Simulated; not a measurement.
The numbers below are computed, except where a source is named.
Ds, 110 electrons, occupied as [Rn] 5f14 6d8 7s1 7p1 (a chosen configuration; the ground configuration is not known). Code: a radial shooting solver on a logarithmic mesh with Libxc functionals. Model: scalar-relativistic Kohn-Sham, BLYP, spin-polarised, spherical densities, finite nucleus; open shells are filled with parallel spins first (spin-orbit coupling, left out, can overturn this in heavy ions); Fermi nuclear charge, rms radius 6.05 fm (estimated from 0.836 A^(1/3) + 0.57 fm).

Normalised radial functions P(r) = r R(r), r in bohr:

```
   r/bohr * 5f down (the largest magnitude, 1.29, reaches the edge; | marks zero)
0.0004582                             *
0.0006361                             *
 0.000883                             *
 0.001226                             *
 0.001702                             *
 0.002381                             *
 0.003305                             *
 0.004588                             *
  0.00637                             *
 0.008842                             *
  0.01227                             *
  0.01704                             *
  0.02365                             *
  0.03284                             |*
  0.04595                             | *
  0.06379                             |   *
  0.08855                             |      *
   0.1229                             |           *
   0.1706                             |              *
   0.2369                             |          *
   0.3288                          *  |
   0.4565         *                   |
   0.6337  *                          |
   0.8867        *                    |
    1.231                  *          |
    1.709                         *   |
    2.372                            *|
    3.293                             *
    4.571                             *
    6.346                             *
    8.809                             *
    12.23                             *
```

5f down: eigenvalue -59.097 eV, 1 radial node at r = 0.310 bohr, <r> = 0.751 bohr, 90 % of the charge inside 1.14 bohr.

The run behind this needed 0.46 s (wall time) on one thread (processor not recorded).
